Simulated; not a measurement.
`[GeH3][O]C1CO1` → `[OH][Ge]1([OH])[CH2][CH2]1`  (isomerisation)

Isolated molecules relaxed with PBE0-D4/def2-TZVP; ΔE leaves out vibrations. CBS: MP2 limit from def2 TZ/QZ plus the TZ coupled-cluster correction, frozen cores. Functionals use def2-TZVPP. For Ge outer-core shells are correlated without core-valence functions, which leaves a few kJ/mol of doubt a bond. Scalar relativity is left out up to krypton. Each species was taken in one conformer, which may not be the lowest.

CCSD(T)/CBS gives -1.50 eV.

Problem. Another level gave -1.25 eV. Which?
A. SCS-MP2/def2-TZVPP
B. HF/def2-TZVPP
C. CCSD/def2-TZVPP
D. PBE0/def2-TZVPP

Solution. D. PBE0 -1.25, SCS-MP2/def2-TZVPP -1.43, CCSD/def2-TZVPP -1.38, HF/def2-TZVPP -1.07 eV.

Largest T1 diagnostic among the species: 0.012.

From PBE to PBE0 (25 % exact exchange), in def2-TZVPP and without D4, ΔE moves by −0.04 eV. In def2-TZVPP, CCSD(T) changes the Hartree–Fock value by −0.34 eV (the triples alone add −0.03 eV) and MP2 changes it by −0.50 eV.

CCSD(T)/CBS has its own doubt, a few kJ/mol and more with outer-core shells, so smaller differences from it don't rank the levels.

Wall times of runs on species here (11 atoms): PBE0-D4/def2-TZVPP single point (2 runs), 3.2 to 3.4 s each; PBE0-D4/def2-TZVP relaxation (2 runs), 47 to 73 s each; CCSD(T)/def2-TZVPP single point (2 runs), 4.5 to 4.9 min each. They ran on 4 threads of Arm Neoverse V1. The hosts were shared, and the program was a development build.
